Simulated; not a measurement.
`[OH][Al]([F])[ZnH]` + H₂Se → `[OH][Al]([F])[SeH]` + `[ZnH2]`  (cleavage of the Al–Zn bond)

Program: an electronic-structure code. Geometries: PBE0-D4/def2-TZVP. ΔE: electronic, gas phase. CBS: MP2 limit from def2 TZ/QZ plus the TZ coupled-cluster correction, frozen cores. For Se outer-core shells are correlated without core-valence functions, which leaves a few kJ/mol of doubt a bond. Scalar relativity is left out up to krypton. Each species was taken in one conformer, which may not be the lowest.

`[OH][Al]([F])[ZnH]`:

```xyz
6

O    -0.863    0.960    1.260
Al    0.141   -0.182    0.514
F     0.997   -1.212    1.495
Zn    0.300   -0.280   -1.958
H    -0.971    1.053    2.206
H     0.396   -0.339   -3.516
```

H₂Se:

Z-matrix (Å, degrees):
```
Se
H 1 1.467
H 1 1.467 2 91.2
```

`[OH][Al]([F])[SeH]`:

Cartesian coordinates in Å:
```
O 0.682 -1.690 -0.092
Al -0.035 -0.233 0.335
F -0.646 -0.093 1.852
Se -0.195 1.560 -1.098
H 1.071 -1.885 -0.942
H -0.877 2.341 -0.056
```

`[ZnH2]`:

```xyz
3

Zn    0.000    0.000    0.000
H     1.465    0.397   -0.283
H    -1.465   -0.397    0.283
```

```tsv
species	MP2/def2-TZVPP energy (Eh)
`[OH][Al]([F])[ZnH]`	-2196.48142
H₂Se	-2401.29111
`[OH][Al]([F])[SeH]`	-2818.34779
`[ZnH2]`	-1779.45704
```

(1) Work out ΔE.

Largest T1 diagnostic among the species: 0.016.

Answers

(1) ΔE = (-2818.34779) + (-1779.45704) − (-2196.48142) − (-2401.29111) = -0.03230 Eh = -84.8 kJ/mol. CCSD(T)/CBS gives -75.2 kJ/mol.

The D4 term adds −4.9 kJ/mol with B3LYP and −2.5 kJ/mol with PBE0; it sums over pairs of atoms, weighted by their polarisabilities, and B3LYP, whose exchange is more repulsive, gets the larger term. From PBE to PBE0 (25 % exact exchange), in def2-TZVPP and without D4, ΔE moves by −5.5 kJ/mol.

B3LYP here is the variant with VWN-RPA as its local correlation; programs differ in this.

Wall times of runs on species here (3 to 6 atoms): PBE0-D4/def2-TZVPP single point (4 runs), 0.56 to 5.5 s each; PBE0-D4/def2-TZVP relaxation (4 runs), 3.4 to 62 s each; PBE0-D4/def2-TZVP vibrational analysis (4 runs), 4.5 s to 2.8 min each; CCSD(T)/def2-TZVPP single point (2 runs), 1.4 s to 2.3 min each. They ran on 2 threads of various AMD EPYC and Arm Neoverse processors (where recorded). Some hosts were shared with other jobs. The program was a development build.
